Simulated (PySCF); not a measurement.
CH7BN2 (SMILES CB(N)N), singlet, geometry from GFN2-xTB; PBE0/6-31G, TDA in PySCF.

Starting point, a job that works:

PySCF was given this input:
```python
from pyscf import gto, scf, dft, tdscf

mol = gto.M(
    atom='''
B     0.038256    0.037038   -0.001612
C    -1.173442   -0.997508   -0.042979
H    -0.874165   -1.938836   -0.499176
H    -2.024635   -0.620160   -0.603750
H    -1.523547   -1.232125    0.960273
N    -0.077256    1.300823   -0.602840
H     0.656989    1.986443   -0.600951
H    -0.904810    1.610249   -1.077524
N     1.235690   -0.314587    0.644073
H     2.033865    0.291795    0.707070
H     1.376636   -1.201159    1.091357
''',
    basis='6-31g',
    charge=0,
    spin=0,
    verbose=4,
)

mf = dft.RKS(mol)
mf.xc = 'pbe0'
mf.kernel()
td = mf.TDA()
td.nstates = 5
td.kernel()
td.analyze()
```

It converges to -176.51029 Eh.

Edit:
```diff
 td.nstates = 5
+td.max_cycle = 1
 td.kernel()
```

Question: Predict the outcome of the edited job.

Answer: td.max_cycle is too small. The run doesn't converge: `TD-SCF states [0, 1, 2, 3, 4] not converged.`.

Edit:
```diff
 td.nstates = 5
+td.analyze()
 td.kernel()
-td.analyze()
```

Question: What does the program do after this edit?

Answer: td.analyze() was called ahead of td.kernel(). The run stops with an error: `TypeError: unsupported operand type(s) for *: 'NoneType' and 'float'`.

Edit:
```diff
 mf.xc = 'pbe0'
+mf.max_cycle = 2
 mf.kernel()
```

Question: Predict the outcome of the edited job.

Answer: The response ran on an unconverged SCF. The run doesn't converge: `WARN: Ground state SCF is not converged`.
